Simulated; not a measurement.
The gradient vanishes at this geometry of SiCBr2.

```xyz
4

Si     0.0000     0.0000    -0.7078
C      0.0000     0.0000     0.8882
Br     0.0000     0.0000    -2.8692
Br     0.0000     0.0000     2.6887
```
Charge 0, spin multiplicity 1.

Minimum or saddle, according to PBE-D3(BJ)/def2-TZVP, restricted?

Saddle of order 2, 362i, 362i cm⁻¹. Modes (cm⁻¹): 362i, 362i, 110, 110, 243, 583, 1434. The lowest imaginary mode moves mainly C2, Si1. Stepping along it and relaxing lowers the energy by 21.4 kcal/mol: the network is kept, and the end is a trans-bent chain Br–Si–C–Br, SMILES BrC#[Si]Br (that point against this one: C–Si 1.71 against 1.60 Å; Br–Si 2.24 against 2.16 Å; sorted bond angles differing by up to 66°), and the point group is then Cs (minimum). The finite-difference Hessian keeps the D3 coordination weights fixed. Another start of this set ends 2.87 kcal/mol lower than the final point (planar, 4 bonds (1 Br with 1 neighbour, 1 Br with 2 neighbours, 1 C with 3 neighbours, 1 Si with 2 neighbours); Cs). The multiplicity was held at 1; other spin states were not compared, and one may lie lower.
